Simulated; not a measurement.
C24H34N. The state is a doublet with charge 0. Geometry r2SCAN-D4/def2-SVP, basis def2-TZVP.

```xyz
59

C     1.427    0.243    0.829
C    -0.413    3.084    2.319
C     1.385   -2.298    0.317
C    -0.809    0.660    1.825
C     2.132   -0.888   -1.394
C    -0.050    2.084    0.050
C     2.435   -3.387   -1.721
C    -0.043   -3.528   -1.319
C     0.705   -2.117   -3.031
C    -2.894   -0.050    0.488
C    -2.079    1.490   -1.424
C    -2.376    2.387    0.920
C     1.510   -1.196    1.374
C     2.304    0.296   -0.436
C     2.522   -2.216   -0.718
C    -0.341    1.663    2.900
C     0.451    3.147    1.050
N     0.039    0.720    0.615
C    -1.870    3.402    1.951
C     0.163   -2.168   -0.623
C    -2.283    0.955    1.474
C     0.670   -1.211   -1.783
C    -1.504    2.419   -0.346
C     1.047   -3.471   -2.397
C    -2.419    0.133   -0.912
H     1.929    0.890    1.582
H    -0.048    3.815    3.062
H     1.377   -3.273    0.837
H    -0.772   -0.364    2.226
H     2.743   -0.694   -2.294
H     0.551    2.120   -0.870
H     2.650   -4.335   -1.196
H     3.217   -3.267   -2.493
H     0.060   -4.379   -0.624
H    -1.039   -3.599   -1.790
H     1.439   -1.777   -3.780
H    -0.280   -2.168   -3.526
H    -2.703   -1.084    0.833
H    -4.001    0.068    0.540
H    -1.380    1.422   -2.279
H    -2.987    1.988   -1.837
H    -3.426    2.613    0.653
H     2.501   -1.299    1.852
H     0.782   -1.364    2.182
H     3.355    0.299   -0.093
H     2.176    1.245   -0.978
H     3.525   -2.182   -0.252
H     0.686    1.429    3.229
H    -0.985    1.578    3.793
H     1.514    2.978    1.295
H     0.389    4.149    0.590
H    -2.505    3.369    2.855
H    -1.944    4.425    1.540
H    -0.730   -1.782   -0.114
H    -2.848    0.898    2.423
H     0.047   -0.314   -1.896
H    -1.488    3.449   -0.748
H     1.013   -4.315   -3.107
H    -2.527   -0.693   -1.623
```

| run | HOMO (eV) | LUMO (eV) |
| --- | --- | --- |
| A | -3.41 | -1.65 |
| B | -3.80 | -1.02 |
| C | -5.91 | 0.71 |
| D | -4.72 | -0.44 |

Single mean-field runs in def2-TZVP are fitted with def2-universal-jkfit.

HOMO and LUMO are taken over both spins.

**Question.** The runs used BHLYP, PBE, PBE0, r2SCAN. Estimate which is which.

**Answer.** A PBE (0 % exact exchange); B r2SCAN (0 % exact exchange); C BHLYP (50 % exact exchange); D PBE0 (25 % exact exchange). Exact exchange lowers occupied and raises empty levels; among semilocal functionals meta-GGAs tend to open the gap a little, and such runs are hard to tell apart. The gap grows from 1.76 eV (PBE) to 6.62 eV (BHLYP).

Run times: 4 timed runs behind this (inputs of 59 atoms) needed 7.5 to 11 s of wall time each, on one NVIDIA H100 GPU, with 4 threads of AMD EPYC 7R13. Of these: r2SCAN-D4/def2-TZVP single point, 11 s. Launch command: `dft run in.yaml --threads 4 --pin off --events-out ev --progress --plain --max-ram 46080MiB --backend cuda --devices 0, --max-vram 37GiB`. The hosts and some GPUs were shared, and the program was a development build.
